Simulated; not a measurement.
Molecular dynamics of CH$_{3}$AsFNO

input.yaml

```yaml
crystal:
  periodic: [false, false, false]
  atoms:
    - { symbol: "N", position_ang: [-0.217295, 0.711941, 1.221012] }
    - { symbol: C, position_ang: [0.526245, -0.119801, 0.643525] }
    - { symbol: F, position_ang: [1.175348, -1.161391, 1.20063] }
    - { symbol: O, position_ang: [0.813902, -0.083066, -0.689282] }
    - { symbol: As, position_ang: [-0.62918, 0.559673, -2.223697] }
    - { symbol: H, position_ang: [-0.254485, 0.545667, 2.236008] }
    - { symbol: H, position_ang: [0.438947, -0.882, -1.256622] }
    - { symbol: H, position_ang: [-1.761181, 0.371975, -1.187475] }
basis:
  gaussian: { orbitals: def2-SVP }
hamiltonian:
  xc: pbe
  dispersion: d4
md:
  timestep: 0.5
  n_steps: 200
  ensemble: nve
  temperature: 300.0
  initial_velocities: maxwell_boltzmann
  seed: 4004
```

Command:

```bash
$ dft run input.yaml --threads 2 --pin off --max-ram 3072MiB --backend cpu --events-out ev --progress --plain --runs-dir out
```

It starts at the highest image of a converged band. Of that band: Neighbouring images differ by up to 1.2 eV, so the band resolves the path poorly. A vibrational analysis at the climbing image gives one clearly imaginary mode, 311i cm⁻¹: a first-order saddle point.

Output, in part (step lines, the closing report, with atoms numbered from 0):

```
md step     0: t =     0.00 fs  T =   300.0 K  F+E_penalty+E_count = -68148.63847859 eV  E_kin = 0.232668 eV  conserved = -68148.40581059 eV  (35 SCF iters)
md step     1: t =     0.50 fs  T =   297.6 K  F+E_penalty+E_count = -68148.63655557 eV  E_kin = 0.230769 eV  conserved = -68148.40578639 eV  (34 SCF iters)
md step     2: t =     1.00 fs  T =   290.8 K  F+E_penalty+E_count = -68148.63123567 eV  E_kin = 0.225504 eV  conserved = -68148.40573152 eV  (34 SCF iters)
md step     3: t =     1.50 fs  T =   280.7 K  F+E_penalty+E_count = -68148.62336865 eV  E_kin = 0.217708 eV  conserved = -68148.40566063 eV  (34 SCF iters)
md step     4: t =     2.00 fs  T =   268.8 K  F+E_penalty+E_count = -68148.61406566 eV  E_kin = 0.208476 eV  conserved = -68148.40558974 eV  (34 SCF iters)
md step     5: t =     2.50 fs  T =   256.5 K  F+E_penalty+E_count = -68148.60444794 eV  E_kin = 0.198917 eV  conserved = -68148.40553127 eV  (34 SCF iters)
md step     6: t =     3.00 fs  T =   244.9 K  F+E_penalty+E_count = -68148.59544391 eV  E_kin = 0.189951 eV  conserved = -68148.40549282 eV  (34 SCF iters)
md step     7: t =     3.50 fs  T =   234.9 K  F+E_penalty+E_count = -68148.58767040 eV  E_kin = 0.182195 eV  conserved = -68148.40547517 eV  (34 SCF iters)
[... lines left out ...]
Total energy: -68148.89697964 eV, -2504.4257710201 hartree
Atom 0 at    -0.284251     0.663422     1.106563 Å, force     0.765191    -0.207839     0.544871 eV/Å
Atom 1 at     0.582054    -0.052508     0.483400 Å, force    -2.554006     0.848531     0.277551 eV/Å
Atom 2 at     1.081597    -1.170071     1.076047 Å, force     0.768547     0.246434    -1.016313 eV/Å
Atom 3 at     0.800379     0.193321    -0.823879 Å, force     0.938911    -2.634585     1.515815 eV/Å
Atom 4 at    -0.575556     0.477076    -2.097454 Å, force     2.277562     3.349773    -1.722276 eV/Å
Atom 5 at    -0.390198     0.325044     2.083347 Å, force     0.009159     0.143342    -0.266875 eV/Å
Atom 6 at    -1.899633     0.001721    -2.666180 Å, force    -1.447722    -1.555331     1.129443 eV/Å
Atom 7 at    -1.025601     1.497246    -1.025711 Å, force    -0.757641    -0.190324    -0.462217 eV/Å
Dipole moment:    -0.317846    -0.153270    -0.018290 e Å
```

The steps, from the saved trajectory:

```csv
time (fs),T (K),potential energy less start (eV),conserved less start (meV/atom)
0,300,0.000,0.00
3,245,0.043,0.04
6,213,0.067,0.04
9,232,0.053,0.01
12,193,0.083,0.04
15,181,0.093,0.04
18,248,0.041,0.03
21,355,-0.042,0.08
24,745,-0.344,0.09
27,1525,-0.950,0.02
30,2296,-1.549,-0.21
33,2240,-1.506,-0.12
36,1766,-1.137,0.01
39,1506,-0.936,-0.01
42,1420,-0.869,-0.05
45,1207,-0.704,-0.14
48,611,-0.241,0.11
51,736,-0.338,-0.01
54,1209,-0.706,-0.09
57,1422,-0.870,-0.02
60,1694,-1.081,0.01
63,2207,-1.479,-0.04
66,2700,-1.863,-0.25
69,2216,-1.488,-0.27
72,862,-0.435,0.11
75,385,-0.064,0.18
78,1170,-0.675,-0.06
81,2087,-1.388,-0.21
84,2316,-1.564,-0.10
87,2194,-1.469,-0.05
90,1971,-1.296,-0.05
93,1632,-1.034,-0.06
96,1092,-0.614,-0.02
99,637,-0.260,0.12
```

The run went to its last step. The conserved energy stayed within 0.35 meV per atom of its start (net change 0.1 meV per atom), so the integration is sound. The kinetic energy rose, since the run started high on the potential surface and went downhill. A run of 0.1 ps of so small a system gives no equilibrium averages. The orbitals stay closed-shell, which can raise the energy where a bond breaks towards radicals; this wasn't checked here.

Between its relaxed ends the band would form O4–H7 and break As5–H7. These pairs go: O4–H7 1.05 → 3.27 Å, As5–H7 2.04 → 1.52 Å. In the last frame they stand as before the step (other bonds may differ from the relaxed reactants and products). These pairs come and go: their bonding changes 6 times, last at 63 of 100 fs, so the outcome isn't settled. It ends as one piece, CH3AsFNO. Pairs count as bonded within 1.25 times the sum of covalent radii (0.12 Å more for H–H).

Last frame:

```xyz
8
Properties=species:S:1:pos:R:3
N -0.284 0.663 1.107
C 0.582 -0.052 0.483
F 1.082 -1.170 1.076
O 0.800 0.193 -0.824
As -0.576 0.477 -2.098
H -0.390 0.325 2.083
H -1.900 0.002 -2.666
H -1.026 1.497 -1.026
```

Time of the run: 9.6 min on 2 threads of Arm Neoverse N1, with other jobs on the host.
